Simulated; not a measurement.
Geometry optimisation, DFT PBE, scalar-relativistic, plane waves, PAW.

input.yaml

```yaml
crystal:
  lattice:
    - [8.004449, 0.0, 0.0]
    - [4.002224, 6.932056, 0.0]
    - [0.0, 0.0, 18.884753]
  atoms:
    - { symbol: H, position: [0.1666667, 0.1666667, 0.0529528] }
    - { symbol: H, position: [0.6666667, 0.1666667, 0.0529528] }
    - { symbol: H, position: [0.1666667, 0.6666667, 0.0529528] }
    - { symbol: H, position: [0.6666667, 0.6666667, 0.0529528] }
    - { symbol: Ge, position: [0.1666667, 0.1666667, 0.1350296] }
    - { symbol: Ge, position: [0.6666667, 0.1666667, 0.1350296] }
    - { symbol: Ge, position: [0.1666667, 0.6666667, 0.1350296] }
    - { symbol: Ge, position: [0.6666667, 0.6666667, 0.1350296] }
    - { symbol: Ge, position: [-0.1666667, 0.3333333, 0.1782894] }
    - { symbol: Ge, position: [0.3333333, 0.3333333, 0.1782894] }
    - { symbol: Ge, position: [-0.1666667, 0.8333333, 0.1782894] }
    - { symbol: Ge, position: [0.3333333, 0.8333333, 0.1782894] }
    - { symbol: Ge, position: [-0.1666667, 0.3333333, 0.3080688] }
    - { symbol: Ge, position: [0.3333333, 0.3333333, 0.3080688] }
    - { symbol: Ge, position: [-0.1666667, 0.8333333, 0.3080688] }
    - { symbol: Ge, position: [0.3333333, 0.8333333, 0.3080688] }
    - { symbol: Ge, position: [0.0, 0.0, 0.3513286] }
    - { symbol: Ge, position: [0.5, 0.0, 0.3513286] }
    - { symbol: Ge, position: [0.0, 0.5, 0.3513286] }
    - { symbol: Ge, position: [0.5, 0.5, 0.3513286] }
    - { symbol: Cl, position: [0.5, 0.0, 0.4704723] }
    - { symbol: Cl, position: [0.0, 0.5, 0.4704723] }
    - { symbol: Cl, position: [0.5, 0.5, 0.4704723] }
    - { symbol: Cu, position: [0.3163054, -0.0046324, 0.5700235] }
basis:
  ecutwfc: 420.0
kpoints:
  mp_grid: { grid: [2, 2, 1] }
hamiltonian:
  xc: pbe
  pseudopotentials: { kind: paw, paw: { folder: soft_1 } }
scf:
  occupations: { method: gaussian, width: 0.05 }
  lower_state_search: "off"
relax:
  f_tol: 0.03
  max_steps: 60
  adjacent_minimum: "off"
  constraints: [{ sites: [0, 1, 2, 3, 4, 5, 6, 7] }]
```

Command:

```bash
$ dft run input.yaml --threads 4 --pin off --max-ram 10240MiB --backend cpu --events-out ev --progress --plain --runs-dir out
```

Q: Where does it end, and by what steps?

A: The run converged. Limits of this set-up: coarse k mesh, thin slab, slab without dipole correction, a typed lattice constant that wasn't relaxed here. After 21 steps the energy has fallen by 2.981 eV; Cu24 moved furthest, 2.59 Å. Joined: Ge16–Cu24 (5.10 → 2.76 Å), Ge17–Cu24 (4.83 → 2.34 Å), Cl23–Cu24 (3.95 → 2.32 Å).

```csv
step,energy less start (eV),largest force component (eV/Å),accepted
0,0.0000,0.982,yes
1,-0.3974,1.171,yes
2,-0.7585,0.898,yes
3,-1.0142,0.454,yes
4,-1.1870,0.553,yes
5,-1.3543,0.770,yes
6,-1.5295,0.928,yes
7,-1.7267,1.032,yes
8,-1.9565,1.091,yes
9,-2.2143,1.076,yes
10,-2.4641,0.926,yes
11,-2.6585,0.494,yes
12,-2.7828,0.219,yes
13,-2.8373,0.050,yes
14,-2.8430,0.053,yes
15,-2.8472,0.053,yes
16,-2.8659,0.105,yes
17,-2.9068,0.174,yes
18,-2.9406,0.221,yes
19,-2.9566,0.469,yes
20,-2.9798,0.063,yes
21,-2.9808,0.019,yes
```

```xyz
24
Lattice="8.0044 0.0000 0.0000 4.0022 6.9321 0.0000 0.0000 0.0000 18.8848" Properties=species:S:1:pos:R:3
H 2.001 1.155 1.000
H 6.003 1.155 1.000
H 4.002 4.621 1.000
H 8.004 4.621 1.000
Ge 2.001 1.155 2.550
Ge 6.003 1.155 2.550
Ge 4.002 4.621 2.550
Ge 8.004 4.621 2.550
Ge -0.003 2.302 3.390
Ge 4.002 2.310 3.338
Ge 2.006 5.783 3.389
Ge 6.002 5.778 3.316
Ge 0.031 2.174 5.889
Ge 4.004 2.308 5.809
Ge 2.135 5.815 5.888
Ge 5.859 5.858 5.761
Ge -0.029 0.015 7.146
Ge 3.988 -0.050 6.455
Ge 1.991 3.470 6.591
Ge 6.037 3.500 6.455
Cl 3.720 0.013 8.762
Cl 1.969 3.487 8.801
Cl 5.854 3.710 8.763
Cu 1.617 -0.929 8.507
```

Whether the end is a true minimum wasn't checked by a vibrational analysis.

Run time: 2.8 min on 4 threads of Intel(R) Xeon(R) Platinum 8223CL CPU @ 3.00GHz (Skylake/Cascade Lake), with other jobs on the host, peak memory 3.2 GiB.
